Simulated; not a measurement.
The numbers below are computed, except where a source is named.
All-electron atom: Th LXV in [Ar] 3d8. Code: a radial shooting solver on a logarithmic mesh with Libxc functionals. Model: scalar-relativistic Kohn-Sham, SCAN, spin-polarised, spherical densities, finite nucleus; open shells are filled with parallel spins first (spin-orbit coupling, left out, can overturn this in heavy ions); meta-GGA in the generalised Kohn-Sham scheme; Fermi nuclear charge, rms radius 5.7848 fm.

Local quantities along the radius. ELF = 1/(1 + alpha^2) is the electron localisation function; alpha = (tau - tau_W)/tau_unif compares the Pauli kinetic energy density with that of the uniform gas (summed over spins). tau is taken from the large components.

```
   r/bohr * ELF (the largest magnitude, 1, reaches the edge; | marks zero)
 0.000891 |                                                      *
 0.001124 |                                                      *
 0.001417 |                                                      *
 0.001802 |                                                      *
 0.002272 |                                                      *
 0.002865 |                                                      *
 0.003642 |                                                      *
 0.004593 |                                                      *
 0.005793 |                                                     *
 0.007364 |                                                    *
 0.009287 |                                                 *
  0.01171 |                                         *
  0.01489 |                           *
  0.01878 |                  *
  0.02368 |                    *
   0.0301 |                              *
  0.03796 |                                       *
  0.04788 |                                        *
  0.06086 |                              *
  0.07676 |                 *
   0.0968 |                      *
   0.1231 |                                     *
   0.1552 |                                           *
   0.1957 |                                        *
   0.2488 |                       *
   0.3138 |   *
   0.3957 *
    0.503 *
```

On this mesh the ELF has minima near r = 0.021, 0.087 bohr, which separate the shells, and maxima near 0.043 (0.76), 0.16 (0.80).

Self-consistent cycle (total energy in hartree, residual of the potential): 1: -22481.87728, 2e+02; 2: -22531.35417, 1e+02; 3: -22568.95660, 4e+00; 4: -22569.10333, 2e+00; 5: -22569.24321, 4e-02; 6: -22569.24268, 2e-02; 7: -22569.24309, 1e-03; 8: -22569.24310, 1e-04; 9: -22569.24310, 5e-05; 10: -22569.24310, 5e-06.

Run time: the run behind this needed 0.18 s (wall time) on one thread (processor not recorded).
